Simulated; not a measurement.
Rb+, configuration [Ar] 3d8 4s2 4p6 4f2 (not the ground configuration). All-electron calculation, scalar-relativistic Kohn-Sham, LDA (Slater exchange, VWN5 correlation), spin-polarised, spherical densities, point nucleus; open shells are filled with parallel spins first (spin-orbit coupling, left out, can overturn this in heavy ions). Program: a radial shooting solver on a logarithmic mesh with Libxc functionals.

Radial electron density D(r) = 4 pi r^2 rho(r):

r (bohr)  D(r) (e/bohr)    spin D(r)
0.001582          1.232  -0.00000885
0.002144          2.123   -0.0000152
0.002905          3.603   -0.0000258
0.003969          6.073   -0.0000434
0.005379          9.825   -0.0000699
0.00729           15.32    -0.000108
0.00988           22.73    -0.000158
0.01339           31.55    -0.000211
0.01829           40.29    -0.000229
0.02479           45.60   -0.0000611
0.0336            45.29     0.000933
0.04554           40.75      0.00558
0.06172           38.76       0.0252
0.08431           45.74        0.102
0.1143            54.95        0.341
0.1549            51.11        0.945
0.2099            35.77         2.09
0.2844            30.99         3.50
0.3886            37.34         4.17
0.5267            30.36         3.24
0.7138            14.41         1.58
0.9673            8.252        0.470
1.311             7.515       0.0764
1.777             4.126       0.0180
2.427             1.048       0.0853
3.29             0.2816        0.192
4.458            0.3198        0.317
6.042            0.3462        0.346
8.189            0.1945        0.194
11.19           0.04017       0.0402
15.16          0.002455      0.00245

D(r) has 4 maxima, at r = 0.0284, 0.125, 0.404, 5.49 bohr, and minima at 0.0579, 0.263, 3.56 bohr, inside which lie 2.05, 10.95, 34.23 electrons.

Time and hardware: the calculation behind this took 0.25 s of wall time on one thread of Arm Neoverse N1. The host was shared with other jobs, which can slow a run.
